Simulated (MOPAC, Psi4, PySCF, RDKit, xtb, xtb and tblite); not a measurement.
Two geometries of SMILES c1(ccccc1)B(O)O, relaxed at GFN2-xTB with one dihedral held; other torsions can differ between them too.

Structure A

```
16

O      2.7228     1.0364     0.0873
B      2.0085    -0.0732    -0.2005
O      2.6997    -1.1967    -0.5436
C      0.4300     0.0039    -0.1238
C     -0.1968     1.2190     0.1567
C     -1.5737     1.3197     0.2282
C     -2.3623     0.2002     0.0210
C     -1.7638    -1.0168    -0.2569
C     -0.3855    -1.1099    -0.3281
H      3.6700     0.9114     0.0173
H      2.1758    -1.9691    -0.7476
H      0.4222     2.0881     0.3186
H     -2.0356     2.2719     0.4463
H     -3.4389     0.2743     0.0762
H     -2.3730    -1.8949    -0.4183
H      0.0602    -2.0734    -0.5442
```

Structure B

```
16

O     -2.7342     1.0202     0.1236
B     -2.0332    -0.1097    -0.1316
O     -2.4876    -0.9326    -1.1165
C     -0.6447    -0.3144     0.6025
C     -0.1598     0.6688     1.4664
C      1.0489     0.5208     2.1206
C      1.8046    -0.6241     1.9301
C      1.3427    -1.6158     1.0817
C      0.1343    -1.4591     0.4271
H     -3.6728     0.9593    -0.0504
H     -1.9434    -1.6922    -1.3162
H     -0.7529     1.5588     1.6116
H      1.4044     1.2976     2.7824
H      2.7492    -0.7446     2.4407
H      1.9265    -2.5127     0.9298
H     -0.2079    -2.2501    -0.2294
```

Task: Which is lower in energy at the level PBE0-D3(BJ)/def2-SVP // GFN2-xTB (Psi4), and by how much?

Result: A is lower, by 10.08 kJ/mol (dihedral H10–O1–B2–O3: 0° in A, 30° in B).

E(B) − E(A) in kJ/mol at the other levels, on the same two geometries: GFN2-xTB (xtb and tblite) 10.18; PBE0/def2-SVP // GFN2-xTB (Psi4) 10.10; PBE/def2-SVP // GFN2-xTB (Psi4) 9.85; PBE-D3(BJ)/def2-SVP // GFN2-xTB (Psi4) 9.83; UFF // GFN2-xTB (RDKit) -8.75; PM3, restricted, heats of formation // GFN2-xTB (MOPAC) 7.99; PM6, restricted, heats of formation // GFN2-xTB (MOPAC) 8.02; GFN1-xTB // GFN2-xTB (xtb) 9.45; restricted B3LYP/6-31G*, spherical d, density fitting // GFN2-xTB (PySCF) 10.57; restricted Hartree-Fock/LANL2DZ, density fitting // GFN2-xTB (PySCF) 10.81; restricted MP2 (frozen core)/6-31G*, spherical d // GFN2-xTB (PySCF) 11.11; restricted LDA (SVWN5)/6-31G*, spherical d, density fitting // GFN2-xTB (PySCF) 10.63.
